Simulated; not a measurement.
All-electron atom: the copper ion Cu+ in [Ne] 3s1 3p6 3d10 4s1 (not the ground configuration).

Method: Dirac Kohn-Sham, PBE, spin-unpolarised, spherical densities, point nucleus; computed with a radial shooting solver on a logarithmic mesh with Libxc functionals.

Energy parts (eV):
total: -44909.939
kinetic: 45683.751
electron-nucleus: -107856.515
Hartree: 19083.618
exchange-correlation: -1820.793

Orbitals (lengths in bohr, moments of r in powers of bohr; <r^-3> diverges for s and p1/2; r(90%) holds 90 % of the orbital's charge):
orbital,occ.,eigenvalue (eV),<r^-3>,<r^2>,r(90%),<r>,small-component weight
1s1/2,2,-8869.210,-,0.003655,0.0931,0.05212,1.09e-02
2s1/2,2,-1079.171,-,0.06517,0.364,0.2349,2.07e-03
2p1/2,2,-947.7437,-,0.05117,0.334,0.2040,2.06e-03
2p3/2,4,-927.2142,686.0,0.05272,0.339,0.2073,2.02e-03
3s1/2,1,-130.6219,-,0.5798,1.06,0.7083,4.60e-04
3p1/2,2,-89.6946,-,0.6393,1.14,0.7357,4.13e-04
3p3/2,4,-87.0735,88.22,0.6574,1.15,0.7461,4.04e-04
3d3/2,4,-20.0060,8.520,1.128,1.61,0.9223,2.74e-04
3d5/2,6,-19.7034,8.310,1.146,1.62,0.9290,2.71e-04
4s1/2,1,-13.6781,-,6.941,3.70,2.455,4.58e-05

The highest occupied level is 4s1/2 at -13.678 eV. Summed over all electrons, <r^2> = 23.27 bohr^2, which gives a Langevin (diamagnetic) susceptibility term of -18.4 x 10^-6 cm^3/mol.

Cost: the run behind this took 0.11 s of wall time on one thread (processor not recorded).
